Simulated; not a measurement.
Reactions of CH$_{7}$BGaN (`C[B](N)[GaH2]`).

Program: an electronic-structure code. Geometries: PBE0-D4/def2-TZVP. ΔE: electronic, gas phase. CBS: MP2 limit from def2 TZ/QZ plus the TZ coupled-cluster correction, frozen cores. This one scheme is used for every species. DFT in def2-TZVPP. def2 core potentials past Kr. For Ga, Te outer-core shells are correlated without core-valence functions, which leaves a few kJ/mol of doubt a bond. Scalar relativity is left out up to krypton. One conformer a species, not always the lowest. Close contacts that the SMILES don't draw, and that count in the energies: Ga···O 2.20 Å in `O[Si](O)(O)[O][GaH2]`.

| reaction | r2SCAN-D4 (eV) | ωB97M-V (eV) | MP2/CBS(def2) (eV) |
| --- | --- | --- | --- |
| `C[B](N)[GaH2]` + `[F][GaH][F]` → `CB(N)F` + `[F][GaH][GaH2]` | -1.21 | -1.22 | -1.10 |
| `C[B](N)[GaH2]` + `BC([SiH3])[SiH2]F` → `B[CH]([GaH2])[SiH2]F` + `CB(N)[SiH3]` | -0.25 | -0.18 | -0.23 |
| `C[B](N)[GaH2]` + H₂Te → `CB(N)[TeH]` + `[GaH3]` | -0.72 | -0.70 | -0.83 |
| `C[B](N)[GaH2]` + `C[SiH2]F` → `CB(C)N` + `F[SiH2][GaH2]` | -0.23 | -0.19 | -0.13 |
| `C[B](N)[GaH2]` + `[SiH3]Cl` → `CB(N)[SiH2]Cl` + `[GaH3]` | -0.11 | -0.09 | -0.02 |
| `C[B](N)[GaH2]` + orthosilicic acid → `O[Si](O)(O)[O][GaH2]` + `CBN` | -1.28 | -1.25 | -1.27 |
| `C[B](N)[GaH2]` + `P[SiH2]Cl` → `[PH2][GaH2]` + `CB(N)[SiH2]Cl` | -0.43 | -0.38 | -0.37 |
| `C[B](N)[GaH2]` + CH₃OH → `C[O][GaH2]` + `CBN` | -0.99 | -0.94 | -0.98 |
| `C[B](N)[GaH2]` + PH₃ → `CB(N)P` + `[GaH3]` | -0.36 | -0.32 | -0.33 |
| `C[B](N)[GaH2]` + `NB1CS1` → `[GaH2][NH]B1CS1` + `CBN` | -0.80 | -0.78 | -0.89 |

Task: Give the CCSD(T)/CBS values in the same order. (Estimate.)

Result: the program gave: -1.16, -0.24, -0.72, -0.17, -0.03, -1.23, -0.38, -0.92, -0.28, -0.83 eV.

Largest T1 diagnostic: 0.015, for `C[O][GaH2]`.

Wall-clock times of runs on species here (3 to 13 atoms): PBE0-D4/def2-TZVPP single point (26 runs), 0.25 to 14 s each on 2 to 4 threads, plus one NVIDIA H100 GPU for one of the runs; PBE0-D4/def2-TZVP vibrational analysis (23 runs), 1.5 s to 5.3 min each on 2 to 4 threads, plus one NVIDIA H100 GPU for 2 of the runs. They ran on various AMD EPYC, Arm Neoverse and Intel Xeon processors (where recorded). Some hosts and some GPUs were shared, and the program was a development build.
